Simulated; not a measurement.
Results of a calculation; reference values are marked as such.
Removal energies from the curium ion Cm9+, [Rn] 5f1, by Delta-SCF beside the eigenvalue of the level emptied. Level of theory: scalar-relativistic Kohn-Sham, BLYP, spin-polarised, spherical densities, finite nucleus; Fermi nuclear charge, rms radius of each element as measured or else 0.836 A^(1/3) + 0.57 fm (a radial shooting solver on a logarithmic mesh with Libxc functionals). Open shells are filled with parallel spins first.

| removed from | final configuration | Delta-SCF (eV) | -eigenvalue (eV) |
|---|---|---|---|
| 6p | [Hg] 5f1 6p5 | 149.72 | 142.22 |
| 5f | [Rn] | 150.45 | 139.98 |
| 6s | [Xe] 4f14 5d10 5f1 6s1 6p6 | 189.21 | 180.70 |
| 5d | [Xe] 4f14 5d9 5f1 6s2 6p6 | 274.55 | 262.52 |

Time and hardware: 5 timed runs behind this took 0.24 to 0.26 s of wall time each (median 0.25 s), on one thread (processor not recorded).
